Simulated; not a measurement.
Hs0.75+, configuration [Rn] 5f14 7s(up 0.5, down 0.5) 6d(up 3.25, down 3) (fractional occupations, a model configuration).

All-electron calculation, scalar-relativistic Kohn-Sham, BLYP, spin-polarised, spherical densities, point nucleus. Program: a radial shooting solver on a logarithmic mesh with Libxc functionals.

Energy parts (Ry):
total: -85252.6201
kinetic: 110955.4523
electron-nucleus: -225567.3385
Hartree: 30637.5905
exchange-correlation: -1278.3244

Orbitals (lengths in bohr, moments of r in powers of bohr; <r^-3> diverges for s and p1/2; r(max) is where P^2 peaks; r(90%) holds 90 % of the orbital's charge):
orbital  occ.  eigenvalue (Ry)  <r^-3>    r(max)  r(90%)
1s up       1        -12875.53       -  0.005744  0.0198
1s down     1        -12875.53       -  0.005744  0.0198
2s up       1        -2575.281       -   0.03662  0.0693
2s down     1        -2575.280       -   0.03662  0.0693
2p up       3        -1972.030   97710   0.03347  0.0717
2p down     3        -1972.029   97710   0.03347  0.0717
3s up       1        -682.6491       -    0.1055   0.169
3s down     1        -682.6490       -    0.1055   0.169
3p up       3        -521.1063   25320    0.1133   0.185
3p down     3        -521.1062   25320    0.1133   0.185
3d up       5        -417.7453    2337   0.09360   0.175
3d down     5        -417.7450    2337   0.09360   0.175
4s up       1        -190.7803       -    0.2340   0.349
4s down     1        -190.7800       -    0.2340   0.349
4p up       3        -138.5592    7224    0.2598   0.392
4p down     3        -138.5589    7224    0.2598   0.392
4d up       5        -99.19103   625.4    0.2624   0.413
4d down     5        -99.19062   625.4    0.2624   0.413
4f up       7        -61.51342   146.3    0.2219   0.408
4f down     7        -61.51303   146.3    0.2219   0.408
5s up       1        -47.61496       -    0.4691   0.683
5s down     1        -47.61402       -    0.4691   0.683
5p up       3        -30.47872    1998    0.5347   0.793
5p down     3        -30.47790    1998    0.5347   0.793
5d up       5        -16.42717   150.0    0.5903   0.920
5d down     5        -16.42637   150.0    0.5903   0.920
5f up       7         -3.55023   23.35    0.6697    1.23
5f down     7         -3.54835   23.37    0.6697    1.23
6s up       1         -8.16835       -    0.9495    1.44
6s down     1         -8.16451       -    0.9493    1.44
6p up       3         -3.87485   353.3     1.161    1.86
6p down     3         -3.86746   353.8     1.161    1.86
6d up    3.25         -0.78372   12.48     1.593    3.14
6d down     3         -0.77457   12.46     1.593    3.15
7s up     0.5         -0.95925       -     2.310    3.91
7s down   0.5         -0.95210       -     2.313    3.92

The highest occupied level is 6d down at -10.539 eV. Spin moment in Bohr magnetons: 0.25. Summed over all electrons, <r^2> = 73.07 bohr^2, which gives a Langevin (diamagnetic) susceptibility term of -57.9 x 10^-6 cm^3/mol.

The run behind this took 0.46 s (wall time) on one thread (processor not recorded).
